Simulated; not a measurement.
Reaction (ligand exchange at a P–S bond): `OCSP` + `O[SiH2]F` → `F[SiH2]OP` + `OCS`

Computed with an electronic-structure code on PBE0-D4/def2-TZVP structures; ΔE is electronic, products minus reactants. CCSD(T)/CBS is the MP2 limit (def2-TZVPP, def2-QZVPP) plus CCSD(T) − MP2 in def2-TZVPP, frozen cores. DFT in def2-TZVPP. B3LYP here is the variant with VWN-RPA as its local correlation; programs differ in this. One conformer a species, not always the lowest.

```json
{"level": "BLYP-D4", "ΔE (eV)": "0.37"}
{"level": "ωB97M-V", "ΔE (eV)": "0.32"}
{"level": "PBE-QIDH", "ΔE (eV)": "0.39"}
{"level": "B3LYP", "ΔE (eV)": "0.29"}
{"level": "r2SCAN0", "ΔE (eV)": "0.40"}
{"level": "CAM-B3LYP", "ΔE (eV)": "0.23"}
{"level": "HF/def2-TZVPP", "ΔE (eV)": "0.09"}
{"level": "CCSD/CBS(def2)", "ΔE (eV)": "0.30"}
```

Problem. What does CCSD(T)/CBS give? (Best estimate.)

Solution. Computed: +0.35 eV. The listed levels differ from it by 0.02, -0.03, 0.04, -0.06, 0.05, -0.12, -0.26, -0.05 eV.

Largest T1 diagnostic among the species: 0.013.

From BLYP to BHLYP (50 % exact exchange), in def2-TZVPP and without D4, ΔE moves by −0.10 eV. At CCSD(T), def2-SVP lies −0.11 eV from the extrapolated value and def2-TZVPP −0.04 eV. In def2-TZVPP, CCSD(T) changes the Hartree–Fock value by +0.22 eV (the triples alone add +0.05 eV) and MP2 changes it by +0.28 eV.

CCSD(T)/CBS has its own doubt, a few kJ/mol and more with outer-core shells, so smaller differences from it don't rank the levels.

Wall-clock times of runs on species here (6 to 9 atoms): CCSD(T)/def2-SVP single point (4 runs), 0.7 to 5.5 s each; B97M-V/def2-TZVPP single point (4 runs), 3.3 to 17 s each; MP2/def2-QZVPP single point (4 runs), 7.5 to 42 s each; PBE0-D4/def2-TZVP vibrational analysis (4 runs), 35 s to 4.5 min each. They ran on 2 threads of various Arm Neoverse and Intel Xeon processors (where recorded). Some hosts were shared, so the times are rough. The program was a development build.
